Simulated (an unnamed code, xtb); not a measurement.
# Two isomers of C2H4FZn

Structure X: `[CH2][CH2][Zn][F]`, a doublet. Structure Y: the doublet with the links of `FC[CH2][Zn]`. Both are isolated molecules in the gas phase, relaxed with PBE0-D3(BJ)/pcseg-1; the shapes shown needn't be the lowest conformers.

X (Å):

```xyz
8

C     0.9575   -0.2940    2.5949
C    -0.4633   -0.3183    2.2637
F    -0.9181   -3.0720   -0.2209
Zn   -0.7751   -1.7549    0.9512
H     1.6671    0.2594    1.9819
H     1.3642   -0.9424    3.3693
H    -1.1094   -0.5468    3.1207
H    -0.8189    0.6055    1.7903
```

Y (Å):

```
atom    x (Å)    y (Å)   z (Å)
   C   0.6940  -0.7102  2.3954
   C  -0.7237  -0.8417  1.9351
   F   1.5320  -0.4218  1.2993
  Zn  -0.6807  -1.6379  0.0331
   H   1.0682  -1.6424  2.8371
   H   0.8556   0.1070  3.1129
   H  -1.3165  -1.5027  2.5787
   H  -1.2362   0.1245  1.8408
```

Energies in hartree; the thermal terms are from PBE0-D3(BJ)/pcseg-1 harmonic frequencies (ideal gas, rigid rotor, one conformer each, 298.15 K, 1 atm) and include the zero-point energy:

|  | X | Y |
| --- | --- | --- |
| E, CCSD(T)/def2-SVP | −1955.743544 | −1955.723961 |
| E, MP2/def2-SVP | −1955.718234 | −1955.695822 |
| E, MP2/def2-TZVPP | −1956.772332 | −1956.747909 |
| zero-point energy | 0.052411 | 0.056670 |
| H(298 K) − E | 0.059389 | 0.062827 |
| G(298 K) − E | 0.021781 | 0.026162 |

Task: Correct the CCSD(T) difference for the basis set by the MP2 change, then work out ΔE, ΔE₀, ΔH and ΔG for X → Y in kJ/mol (1 Eh = 2625.50 kJ/mol) and the equilibrium ratio [Y]/[X].

Result: 1. Differences Y − X: CCSD(T) +0.019583, MP2 in the small set +0.022412, MP2 in the large set +0.024423 Eh.
2. ΔE = +0.019583 + (+0.024423 − (+0.022412)) = +0.021594 Eh = +56.70 kJ/mol.
3. ΔE₀ = ΔE + ΔZPE = +0.021594 + (+0.004259) Eh = +67.88 kJ/mol.
4. ΔH = ΔE + (+0.003438) Eh = +65.72 kJ/mol.
5. ΔG = ΔE + (+0.004381) Eh = +68.20 kJ/mol, so ΔS = (ΔH − ΔG)/T = −8.3 J/(mol K).
6. kT = 0.9442 mEh, so K = [Y]/[X] = exp(−ΔG/kT) = exp(−27.51) ≈ 1.1 × 10^−12.

Structure X is favoured at this temperature. An error of 4 kJ/mol in ΔG would change K by a factor of 5. Mirror images and further conformers aren't counted.

As drawn, Y has 1 C–F in place of 1 F–Zn.

Other levels gave ΔE = +55.8 (PBE0-D3(BJ)/pcseg-1); +55.0 (HF/def2-SVP); +58.8 (MP2/def2-SVP); +51.4 (CCSD(T)/def2-SVP) kJ/mol. Open shells are spin-unrestricted. The correlated steps freeze 8 core orbitals; the last core shell of Zn is correlated, in a basis made for valence electrons. Programs: unnamed code.

The unnamed code was a development build.
